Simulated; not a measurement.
Al(Cl)3(NH3) (AlCl3H3N), SMILES N.[Cl][Al]([Cl])[Cl] (of its parts, which are bonded in the computed structure), neutral, multiplicity 1.

Geometry optimised at B3LYP-D3(BJ)/def2-SVP. The isomer is the one that the SMILES or the coordinates give; other isomers of the formula were not compared.

Two levels are set side by side: PBE/def2-SVPD and CAM-B3LYP/def2-SVPD. Energy differences of separate SCF runs at the same geometry; the states with an electron removed or added have multiplicity 2 and 2. Differences are taken from unrounded values.

| quantity | CAM-B3LYP |
|---|---|
| vertical ionisation energy (eV) | 10.94 |
| vertical singlet–triplet gap (eV) | 7.34 |

Q: What does PBE give, and how far is it from CAM-B3LYP? (An estimate is asked for; the answer gives what the named calculation found.)

A: 
| quantity | PBE | PBE minus CAM-B3LYP |
|---|---|---|
| vertical ionisation energy (eV) | 10.05 | -0.89 |
| vertical singlet–triplet gap (eV) | 6.13 | -1.21 |
